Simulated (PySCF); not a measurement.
## Basis and Hamiltonian dependence of the excitation energy of Rn²⁺

Rn²⁺ [Xe] 4f14 5d10 6s2 6p4 (3P) → Rn²⁺ [Xe] 4f14 5d10 6s1 6p5 (3P). All values are computed (PySCF 2.14, energy differences of UHF-based or UKS calculations, no spin-orbit coupling). Values in eV.

| basis | Hamiltonian | functions | UHF | LDA | PBE0 | MP2 (valence) | CCSD(T) (valence) |
| --- | --- | --- | --- | --- | --- | --- | --- |
| x2c-TZVPPall | spin-free X2C | 83 | 16.563 | 15.515 | 15.748 | 15.587 | 13.738 |
| aug-cc-pVTZ-DK3 | spin-free X2C | 84 | 16.568 | 15.505 | 15.744 | 15.584 | 13.413 |
| aug-cc-pVQZ-PP with ECP60MDF | ECP | 92 | 16.596 | 15.603 | 15.811 | 15.566 | 13.404 |
| aug-cc-pwCVTZ-PP with ECP60MDF | ECP | 96 | 16.598 | 15.603 | 15.813 | 15.614 | 13.398 |
| aug-cc-pVQZ-PP with one added diffuse shell each of s, p, d, f, g type with ECP60MDF | ECP | 117 | 16.596 | 15.603 | 15.811 | 15.567 | n/a |
| aug-cc-pwCVTZ-DK3 with one added diffuse shell each of s, d, f type | spin-free X2C | 138 | 16.570 | 15.516 | n/a | 15.612 | n/a |
| x2c-QZVPPall | spin-free X2C | 142 | 16.576 | 15.529 | 15.763 | 15.587 | n/a |

Frozen in the all-electron rows: valence: [Xe] 4f14 5d10; with a core potential, the same shells as far as they lie outside it.

Spin-orbit coupling is strong in these open shells (close to jj coupling), so the scalar numbers refer to model states.
